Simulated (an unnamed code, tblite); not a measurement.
Removing and adding an electron: Co(GeMe3)(CO)4 (C₇H₉CoGeO₄). Total charge 0; singlet. Geometry: r2SCAN-D4/def2-SVP. The unnamed code, gas phase; energy differences of separate SCF runs; the oxidised species was run as a doublet alone; the reduced species was run as a doublet alone.

Cartesian coordinates in Å:
```
Co -1.4200 -0.8476 -0.5479
Ge 0.5837 0.3483 0.2254
C 0.0794 2.1529 0.7969
C 1.3751 -0.6235 1.7310
C 1.8773 0.4590 -1.2415
H 0.9817 2.6887 1.1348
H -0.6369 2.1159 1.6308
H -0.3707 2.7170 -0.0332
H 0.6643 -0.7006 2.5667
H 1.6795 -1.6365 1.4291
H 2.2682 -0.0800 2.0809
H 2.1732 -0.5441 -1.5821
H 1.4592 1.0145 -2.0938
H 2.7779 0.9876 -0.8879
C -2.8686 -1.7132 -1.1047
O -3.8040 -2.2723 -1.4639
C -1.4486 0.4903 -1.7066
O -1.4718 1.3588 -2.4637
C -1.9346 -0.5128 1.1124
O -2.2755 -0.2967 2.1919
C -0.2298 -2.1328 -0.8027
O 0.5409 -2.9728 -0.9716
```

The xTB rows come from tblite. HSE06 is defined as in plane-wave codes, on full-range PBE exchange. Single mean-field runs in def2-TZVP are fitted with def2-universal-jkfit. HOMO above LUMO, or a gap near zero within one spin, warns that the state may not be the lowest or that an electron is smeared out.

```csv
level,−HOMO (eV),vertical IE (eV),−LUMO (eV),vertical EA (eV),HOMO–LUMO gap (eV),IE − EA (eV),remarks
GFN1-xTB,11.97,14.29,8.36,5.80,3.61,8.48,–
r2SCAN-D4/def2-TZVP,6.44,8.69,2.05,-0.07,4.39,8.76,"HOMO above zero (-1 doublet), restricted SCF unstable in HF (singlet)"
PBE0-D4/def2-TZVP,7.43,8.44,0.99,0.00,6.44,8.45,"HOMO above zero (-1 doublet), restricted SCF unstable in HF (singlet)"
ωB97X-V/def2-TZVP,9.66,8.36,-1.33,-0.27,11.00,8.64,restricted SCF unstable in HF (singlet)
```

Problem. Estimate the rows for GFN2-xTB, PBE-D4/def2-TZVP, HSE06-D4/def2-TZVP.

Solution. 
```tsv
level	−HOMO (eV)	vertical IE (eV)	−LUMO (eV)	vertical EA (eV)	HOMO–LUMO gap (eV)	IE − EA (eV)	remarks
GFN2-xTB	10.65	13.04	7.54	5.06	3.12	7.98	–
PBE-D4/def2-TZVP	6.24	8.71	2.16	-0.11	4.08	8.82	HOMO above zero (-1 doublet), gap within one spin near zero (+1 doublet), restricted SCF unstable in HF (singlet)
HSE06-D4/def2-TZVP	7.04	8.44	1.38	0.00	5.66	8.44	HOMO above zero (-1 doublet), restricted SCF unstable in HF (singlet)
```

Run but left out: B2PLYP/def2-TZVP (singlet: restricted singlet, unstable in another Hartree–Fock run and untested here).   A HOMO above zero means that the electron is unbound at that level or that self-interaction error raises the level; the energy of removing that electron tells which. Raw xTB energy differences between charge states are shifted by several eV; the methods need an empirical correction for them. Sets without diffuse functions give affinities that are too small. A negative affinity means that the extra electron isn't bound; its size then hangs on the basis.

Cost: 21 timed runs behind this (inputs of 22 atoms), on 1 to 2 threads of AMD EPYC 7R13, plus one NVIDIA H100 GPU for 15 of the runs. Among them: PBE-D4/def2-TZVP single point in the unnamed code (3 runs), 2.5 to 6 s each on one NVIDIA H100 GPU, with 2 threads; r2SCAN-D4/def2-TZVP single point in the unnamed code (3 runs), 3.1 to 10 s each on one NVIDIA H100 GPU, with 2 threads; PBE0-D4/def2-TZVP single point in the unnamed code (3 runs), 1.9 to 7 s each on one NVIDIA H100 GPU, with 2 threads; wB97X-V/def2-TZVP single point in the unnamed code (3 runs), 3.9 to 26 s each on one NVIDIA H100 GPU, with 2 threads. The times give a sense of scale, and aren't a controlled comparison. The hosts and some GPUs were shared with other jobs. The unnamed code was a development build.
